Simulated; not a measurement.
def2 core potentials replace the inner electrons of Te. The geometry has C3v symmetry (within 0.05 Å) and had no frequency check at the DFT level, so a distortion to lower symmetry isn't ruled out.

TeSi28H36 (central Si replaced) (charge 0, multiplicity 1)

All values below come from PBE-D3(BJ)/def2-SVP run with an electronic-structure code.

```yaml
HOMO: -4.24 eV
dipole_moment: 6.51 D
LUMO: -3.07 eV
HOMO–LUMO gap: 1.17 eV
total_energy: -228281.97 eV
cost: around 4 core-minutes (rough)
```

Bond lengths (Å): Te1–Si2 2.620, Te1–Si4 2.619, Te1–Si5 2.621, Si2–Si6 2.353, Si2–Si8 2.353, Si2–Si11 2.352, Si3–Si7 2.380, Si3–Si9 2.381, Si3–Si12 2.380, Si4–Si10 2.353, Si4–Si14 2.352, Si4–Si15 2.353, Si5–Si13 2.353, Si5–Si16 2.352, Si5–Si17 2.353, Si6–Si18 2.362, Si6–Si20 2.357, Si6–H30 1.513, Si7–Si18 2.371, Si7–Si21 2.371, Si7–H31 1.521, Si8–Si19 2.362, Si8–Si22 2.357, Si8–H32 1.513, Si9–Si19 2.371, Si9–Si23 2.371, Si9–H33 1.521, Si10–Si20 2.357, Si10–Si21 2.362, Si10–H34 1.513, Si11–Si24 2.355, Si11–Si25 2.355, Si11–H35 1.513, Si12–Si26 2.371, Si12–Si27 2.371, Si12–H36 1.521, Si13–Si22 2.357, Si13–Si23 2.362, Si13–H37 1.513, Si14–Si24 2.355, Si14–Si28 2.355, Si14–H38 1.513, Si15–Si26 2.362, Si15–Si29 2.357, Si15–H39 1.513, Si16–Si25 2.355, Si16–Si28 2.355, Si16–H40 1.513, Si17–Si27 2.362, Si17–Si29 2.357, Si17–H41 1.513, Si18–H42 1.513, Si18–H43 1.505, Si19–H44 1.505, Si19–H45 1.513, Si20–H46 1.510, Si20–H47 1.504, Si21–H48 1.513, Si21–H49 1.505, Si22–H50 1.510, Si22–H51 1.504, Si23–H52 1.513, Si23–H53 1.504, Si24–H54 1.502, Si24–H55 1.510, Si25–H56 1.502, Si25–H57 1.510, Si26–H58 1.505, Si26–H59 1.513, Si27–H60 1.505, Si27–H61 1.513, Si28–H62 1.510, Si28–H63 1.502, Si29–H64 1.504, Si29–H65 1.510. Angles (°): Si2–Te1–Si4 100.3, Si2–Te1–Si5 100.2, Si4–Te1–Si5 100.2, Te1–Si2–Si6 101.6, Te1–Si2–Si8 101.6, Te1–Si2–Si11 114.7, Si6–Si2–Si8 110.6, Si6–Si2–Si11 113.6, Si8–Si2–Si11 113.5, Si7–Si3–Si9 110.2, Si7–Si3–Si12 110.3, Si9–Si3–Si12 110.2, Te1–Si4–Si10 101.6, Te1–Si4–Si14 114.7, Te1–Si4–Si15 101.7, Si10–Si4–Si14 113.5, Si10–Si4–Si15 110.6, Si14–Si4–Si15 113.5, Te1–Si5–Si13 101.6, Te1–Si5–Si16 114.7, Te1–Si5–Si17 101.6, Si13–Si5–Si16 113.6, Si13–Si5–Si17 110.6, Si16–Si5–Si17 113.6, Si2–Si6–Si18 114.0, Si2–Si6–Si20 112.6, Si2–Si6–H30 104.6, Si18–Si6–Si20 104.6, Si18–Si6–H30 111.1, Si20–Si6–H30 110.1, Si3–Si7–Si18 126.6, Si3–Si7–Si21 126.7, Si3–Si7–H31 103.3, Si18–Si7–Si21 99.3, Si18–Si7–H31 96.3, Si21–Si7–H31 96.3, Si2–Si8–Si19 114.0, Si2–Si8–Si22 112.6, Si2–Si8–H32 104.5, Si19–Si8–Si22 104.5, Si19–Si8–H32 111.2, Si22–Si8–H32 110.1, Si3–Si9–Si19 126.8, Si3–Si9–Si23 126.7, Si3–Si9–H33 103.2, Si19–Si9–Si23 99.1, Si19–Si9–H33 96.2, Si23–Si9–H33 96.2, Si4–Si10–Si20 112.6, Si4–Si10–Si21 114.0, Si4–Si10–H34 104.5, Si20–Si10–Si21 104.5, Si20–Si10–H34 110.1, Si21–Si10–H34 111.2, Si2–Si11–Si24 114.1, Si2–Si11–Si25 114.1, Si2–Si11–H35 104.9, Si24–Si11–Si25 104.0, Si24–Si11–H35 109.9, Si25–Si11–H35 109.9, Si3–Si12–Si26 126.7, Si3–Si12–Si27 126.6, Si3–Si12–H36 103.2, Si26–Si12–Si27 99.2, Si26–Si12–H36 96.2, Si27–Si12–H36 96.3, Si5–Si13–Si22 112.5, Si5–Si13–Si23 114.1, Si5–Si13–H37 104.6, Si22–Si13–Si23 104.5, Si22–Si13–H37 110.1, Si23–Si13–H37 111.2, Si4–Si14–Si24 114.1, Si4–Si14–Si28 114.1, Si4–Si14–H38 104.9, Si24–Si14–Si28 104.0, Si24–Si14–H38 109.9, Si28–Si14–H38 109.9, Si4–Si15–Si26 114.0, Si4–Si15–Si29 112.6, Si4–Si15–H39 104.5, Si26–Si15–Si29 104.6, Si26–Si15–H39 111.2, Si29–Si15–H39 110.1, Si5–Si16–Si25 114.1, Si5–Si16–Si28 114.1, Si5–Si16–H40 105.0, Si25–Si16–Si28 104.0, Si25–Si16–H40 109.9, Si28–Si16–H40 109.9, Si5–Si17–Si27 113.9, Si5–Si17–Si29 112.6, Si5–Si17–H41 104.6, Si27–Si17–Si29 104.6, Si27–Si17–H41 111.1, Si29–Si17–H41 110.1, Si6–Si18–Si7 116.7, Si6–Si18–H42 102.6, Si6–Si18–H43 109.6, Si7–Si18–H42 106.2, Si7–Si18–H43 113.7, H42–Si18–H43 107.0, Si8–Si19–Si9 116.7, Si8–Si19–H44 109.6, Si8–Si19–H45 102.6, Si9–Si19–H44 113.7, Si9–Si19–H45 106.2, H44–Si19–H45 107.0, Si6–Si20–Si10 108.3, Si6–Si20–H46 106.7, Si6–Si20–H47 113.3, Si10–Si20–H46 106.7, Si10–Si20–H47 113.3, H46–Si20–H47 108.1, Si7–Si21–Si10 116.7, Si7–Si21–H48 106.2, Si7–Si21–H49 113.7, Si10–Si21–H48 102.6, Si10–Si21–H49 109.6, H48–Si21–H49 107.0, Si8–Si22–Si13 108.3, Si8–Si22–H50 106.7, Si8–Si22–H51 113.3, Si13–Si22–H50 106.7, Si13–Si22–H51 113.3, H50–Si22–H51 108.1, Si9–Si23–Si13 116.7, Si9–Si23–H52 106.2, Si9–Si23–H53 113.7, Si13–Si23–H52 102.6, Si13–Si23–H53 109.5, H52–Si23–H53 107.0, Si11–Si24–Si14 108.2, Si11–Si24–H54 112.9, Si11–Si24–H55 106.9, Si14–Si24–H54 112.9, Si14–Si24–H55 106.9, H54–Si24–H55 108.6, Si11–Si25–Si16 108.2, Si11–Si25–H56 112.9, Si11–Si25–H57 106.9, Si16–Si25–H56 113.0, Si16–Si25–H57 106.9, H56–Si25–H57 108.6, Si12–Si26–Si15 116.7, Si12–Si26–H58 113.7, Si12–Si26–H59 106.3, Si15–Si26–H58 109.5, Si15–Si26–H59 102.6, H58–Si26–H59 107.0, Si12–Si27–Si17 116.7, Si12–Si27–H60 113.7, Si12–Si27–H61 106.2, Si17–Si27–H60 109.5, Si17–Si27–H61 102.6, H60–Si27–H61 107.0, Si14–Si28–Si16 108.2, Si14–Si28–H62 106.9, Si14–Si28–H63 112.9, Si16–Si28–H62 106.9, Si16–Si28–H63 112.9, H62–Si28–H63 108.6, Si15–Si29–Si17 108.3, Si15–Si29–H64 113.3, Si15–Si29–H65 106.7, Si17–Si29–H64 113.3, Si17–Si29–H65 106.7, H64–Si29–H65 108.1.
